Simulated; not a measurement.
Neutral flerovium, configuration [Rn] 5f14 6d10 7s2 7p2 (a chosen configuration; the ground configuration is not known). Method: scalar-relativistic Kohn-Sham, exchange-only B88, spin-polarised, spherical densities, finite nucleus; open shells are filled with parallel spins first (spin-orbit coupling, left out, can overturn this in heavy ions); Fermi nuclear charge, rms radius 6.1 fm (estimated from 0.836 A^(1/3) + 0.57 fm); computed with a radial shooting solver on a logarithmic mesh with Libxc functionals.

Normalised radial functions P(r) = r R(r), r in bohr:

```
   r/bohr * 6d up (the largest magnitude, 0.876, reaches the edge; | marks zero)
0.0008416                             *
 0.001168                             *
 0.001622                             *
 0.002233                             *
   0.0031                             *
 0.004304                             *
 0.005927                             *
 0.008228                             *
  0.01142                             *
  0.01573                             |*
  0.02184                             | *
  0.03031                             |   *
  0.04174                             |     *
  0.05795                             |      *
  0.08044                             |     *
   0.1108                             |*
   0.1538                      *      |
   0.2135                    *        |
    0.294                             *
   0.4081                             |            *
   0.5665                             |         *
   0.7802                    *        |
    1.083   *                         |
    1.503  *                          |
     2.07           *                 |
    2.874                     *       |
     3.99                           * |
    5.495                             *
    7.628                             *
    10.59                             *
```

6d up: eigenvalue -16.168 eV, 3 radial nodes at r = 0.116, 0.293, 0.682 bohr, <r> = 1.56 bohr, 90 % of the charge inside 2.33 bohr.

The run behind this took 0.57 s of wall time on one thread (processor not recorded).
